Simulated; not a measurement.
Calculated with an electronic-structure code (gas phase, PBE0-D4/def2-TZVP geometries, no zero-point term in ΔE). CBS: MP2 limit from def2 TZ/QZ plus the TZ coupled-cluster correction, frozen cores. This one scheme is used for every species. Functionals use def2-TZVPP. For Sc outer-core shells are correlated without core-valence functions, which leaves a few kJ/mol of doubt a bond. Scalar relativity is left out up to krypton. One conformer a species, not always the lowest.

Consider the ligand exchange at the Si–C bond: `O=CC[SiH3]` + `[NH2][Sc]([OH])[O][SiH3]` → `[NH2][Sc]([O][SiH3])[O][SiH3]` + `CC=O`.

| species | PBE0 energy (Eh) |
| --- | --- |
| `O=CC[SiH3]` | -444.28951 |
| `[NH2][Sc]([OH])[O][SiH3]` | -1258.78206 |
| `[NH2][Sc]([O][SiH3])[O][SiH3]` | -1549.39972 |
| `CC=O` | -153.71423 |

(1) Work out ΔE.

Largest T1 diagnostic among the species: 0.015.

Results:

(1) ΔE = (-1549.39972) + (-153.71423) − (-444.28951) − (-1258.78206) = -0.04238 Eh = -26.6 kcal/mol. CCSD(T)/CBS gives -28.4 kcal/mol.

From BLYP to BHLYP (50 % exact exchange), in def2-TZVPP and without D4, ΔE moves by −2.2 kcal/mol. In def2-TZVPP, CCSD(T) changes the Hartree–Fock value by +5.6 kcal/mol (the triples alone add +0.7 kcal/mol) and MP2 changes it by +5.5 kcal/mol. Leaving LDA and LC-ωPBE aside and taking each functional with its dispersion term where it has one, the values, not all of them listed here, spread over 5.6 kcal/mol, from BHLYP-D4 to revPBE-D4. LDA lies +1.7 kcal/mol from PBE without D4.

Wall-clock times of runs on species here (7 to 14 atoms): revPBE-D4/def2-TZVPP single point (4 runs), 0.65 to 6.5 s each on 2 to 4 threads, plus one NVIDIA H100 GPU for 2 of the runs; PBE0-D4/def2-TZVP vibrational analysis (4 runs), 21 s to 2.8 min each on 2 to 4 threads, plus one NVIDIA H100 GPU for 2 of the runs. They ran on AMD EPYC 7R13 or Arm Neoverse V1. The hosts and some GPUs were shared, so the times are rough. The program was a development build.
